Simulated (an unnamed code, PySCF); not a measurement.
C3H8Cl2GeO, singlet, geometry from GFN2-xTB. Base run: CASSCF(2,3)/STO-3G (PySCF).

Input for PySCF:
```python
from pyscf import gto, scf, mcscf
import numpy

mol = gto.M(
    atom='''
C    -2.87415043    0.50104535    0.31829558
C    -1.95572442    1.40781649   -0.48518396
O    -0.61751450    1.39321858   -0.02281878
Ge    0.55178637    0.07567688    0.01762783
C     2.31488984    0.98117055    0.14735156
Cl    0.17336244   -1.16336748    1.71198153
Cl    0.29848805   -1.11675693   -1.73482892
H    -3.89985429    0.62139485   -0.02028145
H    -2.81297448    0.75041208    1.37488179
H    -2.57549634   -0.53858696    0.18740473
H    -2.27712062    2.45105266   -0.39473427
H    -1.98729117    1.12352887   -1.54356420
H     3.08190051    0.25859118    0.40753036
H     2.26098260    1.74520087    0.91569505
H     2.56125722    1.44291805   -0.80284620
''',
    basis='sto-3g',
    verbose=4,
)

mf = scf.RHF(mol)
mf.kernel()
mc = mcscf.CASSCF(mf, 3, 2)
mc.fix_spin_(ss=0.0)
mc.kernel()
occ = numpy.linalg.eigvalsh(mc.fcisolver.make_rdm1(mc.ci, mc.ncas, mc.nelecas))[::-1]
ss = mc.fcisolver.spin_square(mc.ci, mc.ncas, mc.nelecas)[0]
print('natural occupations', occ.round(4), ' <S^2>', round(ss, 4))
```

Programs used: unnamed code, PySCF; a row that names a program was run with it.

Each row names what was changed in the base input (with any setting that the change needs).

```tsv
change	ΔE vs base (kcal/mol)	natural occupations	<S^2> of the state
base	0.000	1.99 0.01 0.00	0.00
active space = 10 electrons, 9 orbitals	(withheld)	(withheld)	0.00
solver = newton	0.000	1.99 0.01 0.00	0.00
active space = 2 electrons, 2 orbitals	0.051	1.99 0.01	0.00
code = unnamed	-6.90	-	-
code = unnamed; correction = SC-NEVPT2, all electrons	(withheld)	-	-
fix_spin_ = off	0.000	1.99 0.01 0.00	0.00
conv_tol = 1e-5	0.007	1.99 0.01 0.00	0.00
active space = 4 electrons, 5 orbitals	-21.79	1.97 1.97 0.03 0.02 0.00	0.00
active space = 6 electrons, 6 orbitals	-26.18	1.99 1.98 1.97 0.03 0.02 0.01	0.00
orbitals = fixed (CASCI)	(withheld)	(withheld)	0.00
```

Task: Complete the blanks.

Result: 
- active space = 10 electrons, 9 orbitals, ΔE vs base (kcal/mol): -40.45
- active space = 10 electrons, 9 orbitals, natural occupations: 1.99 1.99 1.98 1.97 1.97 0.03 0.03 0.02 0.02
- code = unnamed; correction = SC-NEVPT2, all electrons, ΔE vs base (kcal/mol): -143.8
- orbitals = fixed (CASCI), ΔE vs base (kcal/mol): 4.25
- orbitals = fixed (CASCI), natural occupations: 2.00 0.00 0.00

Active orbitals are taken around the Fermi level unless the row says otherwise; CASSCF can end in different local minima, and two programs can end on different orbitals. State-averaged rows give the lowest state.
